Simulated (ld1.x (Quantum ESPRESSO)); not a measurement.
Pseudopotential generation for cobalt (Co): TM, PBE, scalar-relativistic.

cobalt (Co), norm-conserving Troullier–Martins (Kleinman–Bylander form), made with ld1.x (Quantum ESPRESSO) 7.5 (PBE, scalar-relativistic). Core [Ne], reference 3s2 3p6 3d7 4s2 4p0. Waves: 3s (bound): rc 0.70 bohr; 3p (bound): rc 0.90 bohr; 3d (bound): rc 0.85 bohr. Local part: all-electron potential smoothed inside 0.70 bohr (lloc = -1). Core correction: Bessel-smoothed model core inside 0.70 bohr.

Occupied shells without a wave of their own: 4s. They enter only through the test configuration that unscreens the potential, and ld1.x also counts them in the model core charge.

Results:

```json
{
  "Cutoffs needed": "260 Ry and over 300 Ry (the cutoffs (Ry, on a coarse ladder) from which the occupation-weighted sum of valence levels, in a spherical-Bessel basis at the reference potential, stays within 10 and 1 mRy of its value at 400 Ry)",
  "Ghost test": "no extra level below or beside the all-electron valence levels (s, p, d, f tested) (spherical-Bessel basis up to 400 Ry, 20 bohr box)",
  "Largest excitation error": "-2270 meV (all-electron minus pseudo) for 3s2 3p6 3d5 4s0 4p0, out of 7 test configurations"
}
```

ld1.x takes every shell without a wave as core, so the model core holds the 4s electrons as well and exchange and correlation see them twice. This cancels in the reference configuration, but the file is broken for other ones, and its errors say nothing about a proper core correction.

Generation and tests took about 2 s on one core of a shared server CPU.
